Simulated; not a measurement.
Results of a calculation; reference values are marked as such.
How relativity changes the ionisation of the astatine ion At+ ([Hg] 6p4) to At2+ ([Hg] 6p3). Spin-unpolarised spherical Kohn-Sham, PBE, point nucleus unless stated (finite: rms radius 5.5391 fm), a radial shooting solver on a logarithmic mesh with Libxc functionals. A level marked "c x" has the speed of light scaled by that factor and shares open shells by 2j + 1; other Dirac levels either fill j = l - 1/2 first or share by 2j + 1.

[
 {"level": "non-rel.", "E(At+) (hartree)": "-21270.2698", "E(At2+) (hartree)": "-21269.5867", "IE (eV)": "18.590", "HOMO": "6p", "<r> HOMO (bohr)": "2.536"},
 {"level": "scalar-rel.", "E(At+) (hartree)": "-22867.5409", "E(At2+) (hartree)": "-22866.8535", "IE (eV)": "18.703", "HOMO": "6p", "<r> HOMO (bohr)": "2.476"},
 {"level": "scalar-rel., finite nucleus", "E(At+) (hartree)": "-22859.5518", "E(At2+) (hartree)": "-22858.8643", "IE (eV)": "18.706", "HOMO": "6p", "<r> HOMO (bohr)": "2.476"},
 {"level": "Dirac, 2j+1 shares", "E(At+) (hartree)": "-22927.2452", "E(At2+) (hartree)": "-22926.5493", "IE (eV)": "18.935", "HOMO": "6p3/2", "<r> HOMO (bohr)": "2.567"},
 {"level": "Dirac, low j first", "E(At+) (hartree)": "-22927.3269", "E(At2+) (hartree)": "-22926.6871", "IE (eV)": "17.411", "HOMO": "6p3/2", "<r> HOMO (bohr)": "2.581"},
 {"level": "Dirac, 2j+1 shares, finite nucleus", "E(At+) (hartree)": "-22919.1382", "E(At2+) (hartree)": "-22918.4423", "IE (eV)": "18.938", "HOMO": "6p3/2", "<r> HOMO (bohr)": "2.566"},
 {"level": "Dirac, c x 0.85", "E(At+) (hartree)": "-23825.1783", "E(At2+) (hartree)": "-23824.4712", "IE (eV)": "19.241", "HOMO": "6p3/2", "<r> HOMO (bohr)": "2.591"},
 {"level": "Dirac, c x 2", "E(At+) (hartree)": "-21621.6187", "E(At2+) (hartree)": "-21620.9336", "IE (eV)": "18.643", "HOMO": "6p3/2", "<r> HOMO (bohr)": "2.541"},
 {"level": "Dirac, c x 100", "E(At+) (hartree)": "-21270.4041", "E(At2+) (hartree)": "-21269.7209", "IE (eV)": "18.590", "HOMO": "6p3/2", "<r> HOMO (bohr)": "2.536"}
]

NIST Atomic Spectra Database: 17.88 eV (semi-empirical). The relativistic part of the total energy of At+ is -1649 hartree (Dirac, 2j+1 shares, finite nucleus), 7.8 % of the non-relativistic value. Spin polarisation and multiplet splitting of open shells are left out at every level.

Beside tabulated values, note that relativity, absent from the non-relativistic runs, is large for the heavy elements, and spin-unpolarised runs miss the spin-polarisation part of the exchange energy of open shells, and scalar-relativistic runs lack spin-orbit coupling.

Time and hardware: 18 timed runs behind this took 0.12 to 0.19 s of wall time each (median 0.18 s), on one thread (processor not recorded).
